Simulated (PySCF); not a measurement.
Order these species by their calculated properties.

Species are written as SMILES; each is one conformer at its optimised geometry, gas phase, non-relativistic unless stated. Electronic properties by PySCF.

The conformers computed, where there is a choice (atom-mapped SMILES and torsion angles):
- `[O-:1][n+:2]1[cH:3][cH:4][c:5]([CH:6]2[CH2:7][CH2:8]2)[cH:9][cH:10]1`: C4–C5–C6–C7 145°
- `[CH3:1][CH2:2][p:3]1[cH:4][cH:5][c:6]([C:7]([F:8])([F:9])[F:10])[cH:11]1`: C1–C2–P3–C4 -48°, C5–C6–C7–F8 47°
- `[CH2:1]=[CH:2][P:3]([CH3:4])[CH3:5]`: C1–C2–P3–C4 32°
- `[CH3:1][CH2:2][c:3]1[cH:4][p-:5][c:6]([CH3:7])[cH:8]1`: C1–C2–C3–C4 93°
- `[CH3:1][CH2:2][CH2:3][C:4]([F:5])([F:6])[S:7](=[O:8])(=[O:9])[Cl:10]`: C1–C2–C3–C4 180°, C2–C3–C4–F5 62°, C3–C4–S7–O8 -65°

The conformers of `CO[C@@]12CC=C(C#N)[C@@H]1C2` and `C=C/C=C(\C)[Si](N)(N)OC` aren't listed.

(1) Rank by smallest rotational constant, lowest first (GFN2-xTB).
A. `CCc1c[p-]c(C)c1`
B. `CCP1C=CC(C(F)(F)F)=C1`
C. `CC1=CC(C)=C(C)[P-]1`
D. `[O-][N+]1=CC=C(C2CC2)C=C1`
E. `CP(C=C)C`

(2) By how much do the two ends of that ranking differ?

(3) Rank by HOMO energy, lowest first (PBE0/pcSseg-1 at GFN2-xTB geometries).
A. `C=C/C=C(\C)[Si](N)(N)OC`
B. `CCCC(F)(F)S(=O)(=O)Cl`
C. `[O-][N+]1=CC=C(C2CC2)C=C1`
D. `CO[C@@]12CC=C(C#N)[C@@H]1C2`
E. `CCp1ccc(C(F)(F)F)c1`

(4) By how much do the two ends of that ranking differ?

(5) Rank by HOMO–LUMO gap, highest first (PBE0/pcSseg-1 at GFN2-xTB geometries).
A. `[O-][n+]1ccc(C2CC2)cc1`
B. `CO[C@@]12CC=C(C#N)[C@@H]1C2`
C. `[Si](N)(N)(OC)/C(=C/C=C)C`
D. `C=CP(C)C`

Answers

(1) B (0.540 GHz), D (0.689 GHz), A (0.909 GHz), C (0.982 GHz), E (2.404 GHz).

(2) By 1.864 GHz, between `C=CP(C)C` and `CCp1ccc(C(F)(F)F)c1`.

(3) B (-9.31 eV), D (-7.40 eV), E (-7.26 eV), A (-6.48 eV), C (-5.97 eV).

(4) By 3.34 eV, between `[O-][n+]1ccc(C2CC2)cc1` and `CCCC(F)(F)S(=O)(=O)Cl`.

(5) D (6.38 eV), B (6.06 eV), C (5.68 eV), A (4.97 eV).

Run times: 8 timed runs behind this (PBE0/pcSseg-1 NMR shielding; inputs of 14 to 24 atoms) needed 21 s to 2.6 min of wall time each (median 59 s), on one thread of various Arm Neoverse and Intel Xeon processors (where recorded). Some hosts were shared with other jobs.
